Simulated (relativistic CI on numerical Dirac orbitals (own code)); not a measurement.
# What each ingredient does to the levels of Rf LXXXVII

Base calculation: Dirac-Coulomb-Breit CI, separate exchange-only KLI orbitals for each configuration, model QED (radiative potential, 1s self-energy scaled to tabulated hydrogen-like ionisation energies), unscaled Slater integrals.

CI space (outside the closed core [Ne]): 3s2 3p6, 3s2 3p5 3d, 3s 3p6 3d, 3s2 3p5 4s, 3s2 3p5 4p, 3s2 3p5 4d, 3s2 3p5 4f, 3s 3p6 4s, 3p6 3d2, 3p5 3d3, 3p5 3d2 4s, 3p5 3d2 4p, 3p5 3d2 4d, 3p5 3d2 4f, 3p6 3d 4s, 3p5 3d 4s2, 3p5 3d 4s 4p, 3p5 3d 4s 4d, 3p5 3d 4s 4f. Double excitations out of closed p, d and f shells are left out; levels of such configurations are missing from the list, as are those of other unlisted configurations, and high levels can miss mixing partners.

The lowest level and the first level of each name with at least 55 % of one term (blank where a level has no safe partner in the second run):

```tsv
Level	Base (eV)	Shift (eV)
3s2 3p6 1S_0	0.00	0.00
3s2 3p5 3d 3P°_0	372.80	-0.71
3s2 3p5 3d 3P°_1	392.41	-0.71
3s2 3p5 3d 3F°_4	759.85	-0.73
3s2 3p5 3d 3D°_3	786.09	-0.72
3s2 3p5 3d 1P°_1	831.51	-0.73
3s2 3p5 3d 3F°_2	2316.01	-0.73
3s 3p6 3d 3D_1	2702.37	-0.25
3s 3p6 3d 3D_2	2714.35	-0.24
3s 3p6 3d 3D_3	3078.93	-0.28
3s 3p6 3d 1D_2	3102.29	-0.20
3s2 3p5 4s 3P°_2	5009.51	-0.62
3s2 3p5 4s 1P°_1	5016.12	-0.65
3p6 3d2 3F_2	5430.44	+0.69
3p6 3d2 3P_0	5471.43	+0.52
3p6 3d2 3F_3	5801.31	+0.80
3p6 3d2 1G_4	5822.36	+0.87
3p6 3d2 3P_1	5828.06	+0.75
3s2 3p5 4p 1P_1	5909.19	-0.31
3s2 3p5 4p 3D_3	5909.32	-0.70
3s2 3p5 4p 3P_2	5918.96	-0.67
3s2 3p5 4p 1S_0	5952.72	-0.85
```

At this charge energies of transitions that change n are usually good to better than 1 %, and those within a shell (Δn = 0) to a few per cent.

Q: One thing was changed in a second run, which moved the levels as shown. Which?
A. QED terms removed
B. valence Slater integrals scaled by 0.9
C. configuration mixing switched off
D. non-relativistic limit
E. Breit term removed

A: C. Configuration mixing switched off. Without mixing, levels that were pushed by configurations of the same parity and J return to their single-configuration places.

LS names give the leading component of a level, which can be under half, so a name can repeat, a term be missing and a line seem to break the LS rules.

Timing: two timed runs behind this took 1.3 s of wall time each, on one thread of Intel Xeon 6975P-C (Granite Rapids). The hosts were shared, so the times are rough.
